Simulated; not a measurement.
The same ligand exchange along the group B, Al, In.

Calculated with an electronic-structure code (gas phase, PBE0-D4/def2-TZVP geometries, no zero-point term in ΔE). CCSD(T)/CBS adds triple-zeta CCSD(T) − MP2 to the extrapolated MP2 energy (def2 sets, frozen cores). This one scheme is used for every species. Functionals use def2-TZVPP. B3LYP here is the variant with VWN-RPA as its local correlation; programs differ in this. Elements past krypton have def2 core potentials. For Br, In outer-core shells are correlated without core-valence functions, which leaves a few kJ/mol of doubt a bond. Scalar relativity is left out up to krypton. Each species was taken in one conformer, which may not be the lowest.

```tsv
reaction	CCSD(T)/CBS(def2) (kJ/mol)
`CB(C)O` + HBr → `CB(O)Br` + CH₄	-94
`[CH3][Al]([CH3])[OH]` + HBr → `[CH3][Al]([OH])[Br]` + CH₄	?
`[CH3][In]([CH3])[OH]` + HBr → `[CH3][In]([OH])[Br]` + CH₄	-171
```

(1) Fill in the missing values. (An estimate is asked.)

Largest T1 diagnostic: 0.014, for `[CH3][In]([CH3])[OH]`.

Answers

(1) The program gave: `[CH3][Al]([CH3])[OH]` + HBr → `[CH3][Al]([OH])[Br]` + CH₄: -180.4 kJ/mol.

Wall-clock times of runs on species here: PBE0-D4/def2-TZVP vibrational analysis (8 runs), 1.7 s to 4.7 min each. They ran on 2 to 4 threads of AMD EPYC 7R13 or Arm Neoverse V2 (where recorded), plus one NVIDIA H100 GPU for one of the runs. Some shared hosts and GPUs; development build.
